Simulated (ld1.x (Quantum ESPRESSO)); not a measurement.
## Scattering properties, TM potential for manganese

* Element: manganese
* Generator: ld1.x (Quantum ESPRESSO) 7.5
* Type: norm-conserving Troullier–Martins (Kleinman–Bylander form)
* Functional: LDA (PZ)
* Relativity: scalar-relativistic
* Frozen core: [Ne] 3s2
* Valence charge: 13
* Reference configuration: 3p6 3d5 4s2 4p0
* Partial waves: 3p (bound): rc 0.80 bohr; 3d (bound): rc 1.65 bohr; 4s (bound): rc 2.30 bohr
* Local potential: the s channel
* Core correction: Bessel-smoothed model core inside 0.75 bohr

The phase is arctan(r·u′/u) with u = r·R(r), unwrapped; energies in Ry, scanned from -6 to 5 Ry. A pole is an energy at which the radial function vanishes at the test radius. The pseudo phase is shifted by a multiple of π to meet the all-electron one at the reference energy, and phase errors are pseudo minus all-electron; the curves can meet again beyond the range given. Levels narrower than the energy grid can be missing from the lists of poles.

```csv
channel,radius (bohr),reference energy (Ry),"poles, all-electron","poles, pseudo",unbroken range about the reference energy with phases within 0.05 rad,phase error 1 Ry above the reference energy (rad)
s,2.49,-0.39,2.05,1.86,below 2.9,-0.009
p,2.49,-4.00,"-3.98, 3.07",-3.98,below -1.1,+0.007
d,2.49,-0.52,"-0.33, 4.75",-0.32,below 0.4,+0.052
```

Phases in the s channel:

```csv
E (Ry),all-electron,pseudo
-6.00,1.405,1.391
-5.48,1.387,1.381
-4.96,1.373,1.369
-4.44,1.357,1.354
-3.92,1.339,1.336
-3.40,1.315,1.312
-2.88,1.283,1.280
-2.36,1.237,1.233
-1.84,1.163,1.159
-1.32,1.025,1.022
-0.80,0.694,0.691
-0.28,-0.225,-0.225
0.24,-1.047,-1.054
0.76,-1.337,-1.348
1.28,-1.466,-1.481
1.80,-1.543,-1.563
2.32,-1.597,-1.627
2.84,-1.643,-1.691
3.36,-1.687,-1.773
3.88,-1.737,-1.920
4.40,-1.802,-2.373
4.92,-1.903,-3.845
```

Run time: the calculation behind this needed 2.9 s on one thread (processor not recorded).
